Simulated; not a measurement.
`[CH3][Ga-]([Cl])([Cl])[AsH3+]`, 11 atoms. The species carries charge 0 and has multiplicity 1. Correlated methods include outer-core shells of As, Ga, which these sets cover unevenly. Scalar relativity is left out up to krypton. All runs use 4 threads of an Arm Neoverse V2 on a shared host. Correlated methods freeze the cores.

(1) Give the basis size and wall time and peak host memory of each of these runs. RKS ωB97M-V/def2-QZVPP energy; RKS revPBE-D4/def2-TZVPP energy; RKS PBE0-D4/def2-TZVP relaxation (37 steps); RKS PBE0-D4/def2-TZVP frequencies; RHF-MP2/def2-TZVPP energy; RHF-CCSD(T)/def2-SVP energy; RKS ωB97M-V/def2-SVP energy; RHF-MP2/def2-QZVPP energy; RKS PBE0-D4/def2-SVP energy; RKS B97M-V/def2-TZVPP energy; RKS PBE0-D4/def2-QZVPP energy; RKS LC-ωPBE/def2-TZVPP energy. (An estimate is asked.)

## Answers

(1) The program gave: Other jobs shared the machine, so times are rough.

| level | job | functions | wall time | peak host memory (GiB) |
| --- | --- | --- | --- | --- |
| RKS PBE0-D4/def2-SVP | energy | 144 | 2.1 s | 0.63 |
| RKS revPBE-D4/def2-TZVPP | energy | 295 | 3 s | 0.53 |
| RKS LC-ωPBE/def2-TZVPP | energy | 295 | 4.4 s | 0.83 |
| RHF-MP2/def2-TZVPP | energy | 295 | 6.5 s | 0.93 |
| RKS ωB97M-V/def2-SVP | energy | 144 | 8.5 s | 0.67 |
| RKS B97M-V/def2-TZVPP | energy | 295 | 13 s | 0.65 |
| RKS PBE0-D4/def2-QZVPP | energy | 555 | 21 s | 3.1 |
| RHF-CCSD(T)/def2-SVP | energy | 144 | 23 s | 1 |
| RKS ωB97M-V/def2-QZVPP | energy | 555 | 41 s | 3.6 |
| RHF-MP2/def2-QZVPP | energy | 555 | 45 s | 4.3 |
| RKS PBE0-D4/def2-TZVP | relaxation (37 steps) | 237 | 3.8 min | 1 |
| RKS PBE0-D4/def2-TZVP | frequencies | 237 | 5.6 min | 1.1 |

LC-ωPBE has ω = 0.4 bohr⁻¹.
